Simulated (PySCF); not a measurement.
Two species compared at the same levels of theory.

First species: C6H11NOSi.
Z-matrix (Å and degrees, GFN2-xTB geometry), rows numbered from 1:
```
C 
O   1  1.3994
C   2  1.4182  1  114.05
Si  3  1.9123  2  112.88  1   -70.22
N   4  1.7468  3  107.52  2  -164.61
C   5  1.3724  4  128.80  3    -9.88
C   6  1.3597  5  109.52  4  -179.48
C   7  1.4165  6  106.95  5     0.04
C   8  1.3595  7  106.79  6     0.12
H   1  1.0977  2  111.24  3   -56.09
H   1  1.0886  2  106.43  3  -175.08
H   1  1.0961  2  111.78  3    65.59
H   3  1.1000  2  109.37  1    55.10
H   3  1.0924  2  104.24  1   169.82
H   4  1.4714  3  112.46  2    78.30
H   4  1.4640  3  109.80  2   -46.46
H   6  1.0718  5  120.57  4     0.20
H   7  1.0724  6  126.64  5  -179.93
H   8  1.0726  7  126.38  6  -179.71
H   9  1.0716  5  119.92  4    -0.48
```

Second species: C₆H₈N₂S.
Bonds: C1–C2, C2–N3 (aromatic), N3–N4 (aromatic), N4–S5 (aromatic), S5–C6 (aromatic), C6–C7, C7–C8, C8–C9, C2–C6 (aromatic), C7–C9. Hydrogens: H10, H11, H12 on C1; H13 on C7; H14, H15 on C8; H16, H17 on C9.

Levels: PBE0/pcSseg-1 for dipole moment, HOMO energy, LUMO energy and HOMO–LUMO gap; GFN2-xTB for rotational constant A and rotational constant C. Geometries: GFN2-xTB. Each structure is a single optimised conformer of the isolated species, non-relativistic unless stated; the electronic structure was computed with PySCF and density fitting.

Dipoles, sizes and rotational constants follow the conformer. The torsions of the flexible species, by atom-mapped SMILES:
- `[CH3:1][O:2][CH2:3][SiH2:4][n:5]1[cH:6][cH:7][cH:8][cH:9]1`: C1–O2–C3–Si4 -70°, O2–C3–Si4–N5 -165°, C3–Si4–N5–C6 -10°
- `[CH3:1][c:2]1[n:3][n:4][s:5][c:6]1[CH:7]1[CH2:8][CH2:9]1`: S5–C6–C7–C8 35°

(1) Which of the two has the higher rotational constant A, and by how much?

(2) Which of the two has the higher rotational constant C, and by how much?

(3) Which of the two has the higher dipole moment, and by how much?

(4) Which of the two has the higher HOMO–LUMO gap, and by how much?

(5) Which has the higher HOMO energy?

(6) Which of the two has the higher LUMO energy, and by how much?

Results:

(1) The first: 4.736 GHz against 2.274 GHz, a difference of 2.462 GHz.

(2) The second: 0.876 GHz against 0.575 GHz, a difference of 0.301 GHz.

(3) The second: 4.67 D against 1.75 D, a difference of 2.92 D.

(4) The first: 6.60 eV against 5.85 eV, a difference of 0.75 eV.

(5) The first: -6.25 eV against -7.17 eV, a difference of 0.92 eV.

(6) The first: 0.35 eV against -1.32 eV, a difference of 1.67 eV.

On the first: In atomic units the dipole is 0.69 e·bohr (1 au = 2.5417 D). A dipole of 1.75 D is allowed in C1, and pure rotational transitions are dipole-allowed.

On the second: The dipole equals about 15.6 × 10⁻³⁰ C·m (1 D = 3.33564 × 10⁻³⁰ C·m). A dipole of 4.67 D is allowed in Cs, and pure rotational transitions are dipole-allowed.

Of two timed runs behind this (PBE0/pcSseg-1 NMR shielding; inputs of 17 to 20 atoms), the shorter needed 78 s of wall time and the longer 2 min, on one thread of Arm Neoverse N1 (where recorded). Some hosts were shared with other jobs, which can slow a run.
